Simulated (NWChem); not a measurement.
System: C$_{2}$H$_{4}$F$_{2}$OSi; SMILES O=C[C@H](F)[SiH2]F

```xyz
10

O     -0.9905    -2.2200     0.4064
C     -0.9309    -1.2164    -0.2458
C      0.3356    -0.4669    -0.5319
F      1.4418    -1.1516    -0.0930
Si     0.4029     1.2345     0.3395
F     -0.8461     2.1134    -0.2184
H     -1.8413    -0.7300    -0.6872
H      0.4003    -0.3048    -1.6265
H      0.2581     1.0528     1.8054
H      1.6773     1.9026    -0.0260
```
Atoms are numbered in this order, from 1.

Program: NWChem. Coordinates come from a PBE0/def2-SVP optimisation. Ions are spin-unrestricted doublets at the neutral geometry. Hybrids' shares of exact exchange are those that their runs print; pure functionals count as 0. The functionals differ in more than this share.

```csv
row,share of exact exchange,ΔSCF ionisation energy minus −ε(HOMO) (eV)
PBE/def2-SVP,0.00,3.69
B3LYP/def2-SVP,0.20,withheld
BHandHLYP/def2-SVP,0.50,0.87
M06-2X/def2-SVP,0.54,1.10
```

Task: Fit a straight line of the last column on the one before it, predict the withheld value, and compare with the run.

Result: 
1. Means of the 3 shown rows: x = 0.347, y = 1.887. Slope Σ(x − x̄)(y − ȳ)/Σ(x − x̄)² = -0.9331/0.1811 = -5.154; intercept 3.673.
2. The shown rows scatter about the line by 0.178 (root mean square); the largest residual is -0.23, at BHandHLYP/def2-SVP.
3. At x = 0.20 (B3LYP/def2-SVP; inside the shown range) the line gives 2.64.
4. The run gives 2.69, +0.05 from the line, 0.3 times the scatter. The line crosses zero at a share of 0.71, outside the shown range.
